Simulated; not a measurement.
Values are calculated unless marked as measured or tabulated.
Species: Rf3+. Configuration: [Rn] 5f14 7s1. Level of theory: Dirac Kohn-Sham, LDA (Slater exchange, Perdew-Wang correlation), spin-unpolarised, spherical densities, finite nucleus; Fermi nuclear charge, rms radius 5.95 fm (estimated from 0.836 A^(1/3) + 0.57 fm) (a radial shooting solver on a logarithmic mesh with Libxc functionals).

Radial electron density D(r) = 4 pi r^2 rho(r):

```
   r/bohr * D(r) (the largest magnitude, 205, reaches the edge; | marks zero)
  0.00105 |            *
 0.001434 |                 *
 0.001944 |                       *
 0.002655 |                               *
 0.003628 |                                      *
 0.004916 |                                            *
 0.006716 |                                              *
 0.009176 |                                            *
  0.01254 |                                        *
  0.01699 |                                        *
  0.02321 |                                              *
  0.03171 |                                                      *
  0.04332 |                                                    *
  0.05871 |                                             *
   0.0802 |                                                  *
   0.1096 |                                                     *
   0.1497 |                                       *
   0.2029 |                                       *
   0.2771 |                                      *
   0.3786 |                   *
   0.5131 |               *
    0.701 |             *
   0.9577 |       *
    1.308 |   *
    1.773 |*
    2.422 *
    3.309 *
    4.521 *
    6.128 *
```

D(r) has 5 maxima, at r = 0.00682, 0.0349, 0.0995, 0.238, 0.538 bohr, and minima at 0.0151, 0.0616, 0.173, 0.489 bohr, inside which lie 2.15, 10.75, 30.34, 64.00 electrons.

Cost: the run behind this took 0.22 s (wall time) on one thread (processor not recorded).
